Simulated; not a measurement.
All-electron atom: Ac IX in [Hg] 6p1. Method: Dirac Kohn-Sham, exchange-only PBE, spin-unpolarised, spherical densities, finite nucleus; open shells fill j = l - 1/2 first; Fermi nuclear charge, rms radius 5.6697 fm; computed with a radial shooting solver on a logarithmic mesh with Libxc functionals.

Normalised radial functions P(r) = r R(r) (large component), r in bohr:

| r | 5d5/2 | 6p1/2 |
|---|---|---|
| 0.0007532 | 0.0000 | 0.0074 |
| 0.0008769 | 0.0000 | 0.0085 |
| 0.001013 | 0.0000 | 0.0098 |
| 0.00117 | 0.0000 | 0.0112 |
| 0.001351 | 0.0000 | 0.0129 |
| 0.00156 | 0.0000 | 0.0148 |
| 0.001816 | 0.0001 | 0.0173 |
| 0.002097 | 0.0001 | 0.0200 |
| 0.002422 | 0.0002 | 0.0232 |
| 0.002797 | 0.0002 | 0.0269 |
| 0.00323 | 0.0003 | 0.0314 |
| 0.003761 | 0.0005 | 0.0370 |
| 0.004343 | 0.0008 | 0.0432 |
| 0.005016 | 0.0012 | 0.0505 |
| 0.005793 | 0.0018 | 0.0590 |
| 0.006744 | 0.0027 | 0.0694 |
| 0.007788 | 0.0040 | 0.0807 |
| 0.008995 | 0.0059 | 0.0935 |
| 0.01039 | 0.0086 | 0.1076 |
| 0.012 | 0.0125 | 0.1228 |
| 0.01397 | 0.0184 | 0.1395 |
| 0.01613 | 0.0264 | 0.1551 |
| 0.01863 | 0.0374 | 0.1691 |
| 0.02151 | 0.0525 | 0.1799 |
| 0.02484 | 0.0727 | 0.1852 |
| 0.02892 | 0.1010 | 0.1819 |
| 0.0334 | 0.1354 | 0.1673 |
| 0.03858 | 0.1779 | 0.1389 |
| 0.04455 | 0.2283 | 0.0948 |
| 0.05145 | 0.2848 | 0.0352 |
| 0.0599 | 0.3470 | -0.0413 |
| 0.06917 | 0.4012 | -0.1194 |
| 0.07989 | 0.4408 | -0.1914 |
| 0.09226 | 0.4533 | -0.2424 |
| 0.1066 | 0.4249 | -0.2564 |
| 0.124 | 0.3377 | -0.2166 |
| 0.1433 | 0.1956 | -0.1232 |
| 0.1654 | 0.0022 | 0.0142 |
| 0.1911 | -0.2206 | 0.1684 |
| 0.2207 | -0.4355 | 0.2990 |
| 0.2569 | -0.6012 | 0.3625 |
| 0.2967 | -0.6512 | 0.3182 |
| 0.3426 | -0.5647 | 0.1667 |
| 0.3957 | -0.3381 | -0.0617 |
| 0.457 | -0.0007 | -0.3051 |
| 0.532 | 0.4112 | -0.4940 |
| 0.6144 | 0.7773 | -0.5386 |
| 0.7096 | 1.0493 | -0.4192 |
| 0.8195 | 1.1813 | -0.1515 |
| 0.954 | 1.1582 | 0.2239 |
| 1.102 | 1.0107 | 0.5759 |
| 1.272 | 0.7916 | 0.8387 |
| 1.469 | 0.5556 | 0.9570 |
| 1.697 | 0.3468 | 0.9201 |
| 1.976 | 0.1833 | 0.7509 |
| 2.282 | 0.0864 | 0.5337 |
| 2.635 | 0.0345 | 0.3252 |
| 3.043 | 0.0113 | 0.1667 |
| 3.514 | 0.0030 | 0.0703 |
| 4.091 | 0.0005 | 0.0223 |
| 4.725 | 0.0001 | 0.0058 |
| 5.457 | 0.0000 | 0.0012 |

5d5/2: eigenvalue -168.01 eV, 2 radial nodes at r = 0.166, 0.457 bohr, <r> = 0.957 bohr, 90 % of the charge inside 1.39 bohr. 6p1/2: eigenvalue -107.11 eV, 4 radial nodes at r = 0.0553, 0.163, 0.382, 0.874 bohr, <r> = 1.62 bohr, 90 % of the charge inside 2.27 bohr.

Cost: the calculation behind this needed 0.16 s (wall time) on one thread (processor not recorded).
